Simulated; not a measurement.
CH₅FO₃Si (`O[Si](O)(O)CF`) at its PBE0-D4/def2-TZVP geometry, where that method's forces vanish. Total charge 0; spin multiplicity 1.

```xyz
11

O     1.4721    0.7147   -0.6547
Si    0.2075   -0.2735   -0.3388
O     0.8046   -1.6760    0.2575
O    -0.6972   -0.6606   -1.6376
C    -0.9719    0.6408    0.8088
F    -0.2495    1.5364    1.6086
H     1.4277    1.5949   -0.2763
H     1.6687   -1.6271    0.6689
H    -0.4360   -1.4314   -2.1437
H    -1.7057    1.2183    0.2377
H    -1.5202   -0.0367    1.4696
```

**Question.** What forces (eV/Å) does ωB97M-V/def2-TZVPP give on these atoms? (An estimate is asked.)

**Answer.** The calculation gave: 
```
O1   0.047  0.095  0.010
Si2 -0.087  0.084  0.101
O3   0.075 -0.068  0.061
O4  -0.043 -0.062 -0.099
C5  -0.217 -0.215 -0.187
F6   0.162  0.166  0.139
H7   0.017 -0.017 -0.012
H8  -0.029 -0.019 -0.009
H9  -0.022  0.029  0.005
H10  0.058 -0.053  0.052
H11  0.040  0.059 -0.061
```

Wall-clock times of runs on this molecule (11 atoms): PBE0-D4/def2-TZVPP single point, 3.4 s; wB97M-V/def2-TZVPP single point, 13 s; PBE0-D4/def2-TZVP relaxation, 55 s. They ran on 4 threads of Arm Neoverse V1. The hosts were shared, and the program was a development build.
